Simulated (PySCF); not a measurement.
**Computed properties of Ga(F)2(Cl)(NH3) (ClF2GaH3N), SMILES N.[F][Ga]([F])[Cl] (of its parts, which are bonded in the computed structure), neutral, multiplicity 1**

Ga(F)2(Cl)(NH3) (ClF₂GaH₃N), SMILES N.[F][Ga]([F])[Cl] (of its parts, which are bonded in the computed structure), neutral, multiplicity 1. Geometry: PBE0-D3(BJ)/def2-SVP. The structure was generated by enumeration; whether it is a known compound was not checked. The values are those of a single conformer. All values are computed for the isolated molecule unless a solvent is named; none is compared with measurement here.

**Structure.** The optimised structure has Cs symmetry. All 18 harmonic modes at PBE0-D3(BJ)/def2-SVP (PySCF) are real, so it is a minimum.

**Vibrations.** The strongest infrared lines (harmonic, unscaled, degenerate partners summed) lie at 1205 cm⁻¹ (208 km/mol, H 82 %, N 18 %), 685 cm⁻¹ (109 km/mol, F 63 %, H 17 %, Ga 17 %), 726 cm⁻¹ (106 km/mol, F 64 %, Ga 28 %). The softest mode is at 108 cm⁻¹ and the zero-point energy is 28.0 kcal/mol.

**Electronic structure.** B3LYP/def2-TZVP (PySCF) places the frontier levels at -8.63 and -1.10 eV, a gap of 7.53 eV, and gives a dipole moment of 6.33 D and a mean polarisability of 44.8 bohr³. PBE/def2-TZVP (PySCF) at the same geometry gives -7.43 and -1.60 eV, so its gap is 1.70 eV narrower. An orbital gap is neither the optical nor the fundamental gap.

**Excitations.** TDDFT-M06-2X/def2-SVPD (PySCF) has S1 at 7.40 eV (168 nm, f = 0.042, weak); the most intense of the 10 singlets computed lies at 8.64 eV (f = 0.18). T1 (TDA) is at 7.14 eV. TDDFT-PBE/def2-SVPD (PySCF) puts S1 at 5.81 eV. No vertical singlet excitation falls in the visible range (under 3.1 eV).

**NMR.** GIAO shifts at KT2/pcSseg-1 (PySCF) (non-relativistic, atoms alike by connectivity averaged): ¹H at 2.4 ppm against TMS; ¹⁹F at -204.1 ppm against CFCl3. Without spin–orbit terms, shifts of atoms bonded to Cl or Br come out too high.
